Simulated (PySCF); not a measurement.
# Finite-field polarisability of Au²⁺ (gold, charge +2)

[Xe] 4f14 5d9, 2D determinant. All numbers are calculated (PySCF 2.14, a scalar-relativistic core potential, in aug-cc-pwCVDZ-PP with ECP60MDF (6s6p5d3f, 70 functions)). Frozen: 5s2 5p6. Energy changes in a uniform field (μhartree):

```
axis  F (au)        HF       MP2      CCSD   CCSD(T)
   x  0.0052  -101.106  -103.522  -103.632  -104.490
   x  0.0104  -404.527  -414.249  -414.694  -418.134
   z   0.005   -99.135  -101.718  -101.722  -102.587
   z    0.01  -396.610  -406.953  -406.966  -410.432
```

By symmetry the remaining axis equals x.

(1) Derive α along x at CCSD(T) from the two fields.

(2) And the mean polarisability at each level?

Spin-orbit coupling, absent here, splits the open shell strongly.

A double-zeta set is small for polarisabilities.

Answers

(1) With ΔE = −αF²/2 − γF⁴/24, α = −(16 ΔE(F) − ΔE(2F))/(6F²) = 7.728 bohr³.

(2) The components xx, yy, zz at CCSD(T) are 7.728, 7.728, 8.206, the third axis being equal by symmetry to one of the two computed. Means: HF 7.629, MP2 7.816, CCSD 7.822, CCSD(T) 7.887 bohr³.
